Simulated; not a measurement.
The dubnium ion Db3+, configuration [Rn] 5f14 6d2.

Calculated with a radial shooting solver on a logarithmic mesh with Libxc functionals: scalar-relativistic Kohn-Sham, PBE, spin-unpolarised, spherical densities, point nucleus.

Energy parts (eV):
| part | energy |
|---|---|
| total | -1075335.50 |
| kinetic | 1366745.66 |
| electron-nucleus | -2813472.85 |
| Hartree | 387814.46 |
| exchange-correlation | -16422.76 |

Orbitals (lengths in bohr, moments of r in powers of bohr; r(max) is where P^2 peaks):
orbital  occ.  eigenvalue (eV)   <1/r>    r(max)      <r^2>      <r>
1s          2        -162404.4   162.0  0.006166  0.0001741  0.01100
2s          2        -32074.38   38.15   0.03864   0.002557  0.04617
2p          6        -25026.13   28.72   0.03476   0.002515  0.04521
3s          2        -8447.649   13.77    0.1108    0.01651   0.1199
3p          6        -6550.061   11.20    0.1176    0.01901   0.1279
3d         10        -5259.696   10.19   0.09690    0.01607   0.1173
4s          2        -2336.402   6.024    0.2457    0.07432   0.2566
4p          6        -1721.780   5.038    0.2703    0.09125   0.2835
4d         10        -1229.951   4.531    0.2728    0.09843   0.2927
4f         14        -749.0157   4.186    0.2316    0.09106   0.2806
5s          2        -580.8775   2.815    0.4951     0.2957   0.5143
5p          6        -381.1513   2.345    0.5605     0.3900   0.5895
5d         10        -208.3951   1.982    0.6209     0.5164   0.6747
6s          2        -111.5676   1.214     1.019      1.363    1.105
6p          6         -63.7410  0.9276     1.247      2.189    1.397
5f         14         -50.6298   1.468    0.7216     0.9547   0.8954
6d          2         -27.3271  0.6110     1.720      4.863    2.064

The highest occupied level is 6d at -27.327 eV. Summed over all electrons, <r^2> = 50.33 bohr^2, which gives a Langevin (diamagnetic) susceptibility term of -39.9 x 10^-6 cm^3/mol. The density falls to 0.001 e/bohr^3 at r = 3.60 bohr.

Cost: the run behind this took 0.24 s on one thread (processor not recorded).
